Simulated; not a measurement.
Species: Es XLIV. Configuration: [Kr] 4d10 4f10. Method: Dirac Kohn-Sham, BLYP, spin-unpolarised, spherical densities, finite nucleus; open shells are shared between the two j in proportion to 2j + 1; Fermi nuclear charge, rms radius 5.85 fm (estimated from 0.836 A^(1/3) + 0.57 fm); computed with a radial shooting solver on a logarithmic mesh with Libxc functionals.

Radial electron density D(r) = 4 pi r^2 rho(r):

| r (bohr) | D(r) (e/bohr) |
|---|---|
| 0.0008225 | 27.08 |
| 0.001046 | 36.31 |
| 0.001329 | 48.03 |
| 0.00169 | 62.50 |
| 0.002148 | 79.68 |
| 0.002731 | 99.07 |
| 0.0035 | 120.0 |
| 0.004449 | 138.9 |
| 0.005656 | 153.4 |
| 0.00719 | 160.2 |
| 0.00914 | 157.9 |
| 0.01162 | 148.7 |
| 0.01477 | 139.8 |
| 0.01878 | 141.4 |
| 0.02387 | 158.7 |
| 0.03035 | 183.2 |
| 0.03858 | 194.1 |
| 0.04904 | 179.3 |
| 0.06234 | 159.0 |
| 0.07925 | 165.7 |
| 0.1007 | 187.4 |
| 0.1281 | 172.5 |
| 0.1641 | 124.5 |
| 0.2086 | 112.8 |
| 0.2652 | 124.3 |
| 0.3372 | 94.86 |
| 0.4286 | 40.04 |
| 0.5449 | 8.477 |
| 0.6927 | 0.8004 |
| 0.8806 | 0.02928 |

D(r) has 4 maxima, at r = 0.00760, 0.0380, 0.107, 0.261 bohr, and minima at 0.0163, 0.0670, 0.194 bohr, inside which lie 2.11, 10.84, 30.43 electrons.

Timing: the run behind this took 0.15 s (wall time) on one thread (processor not recorded).
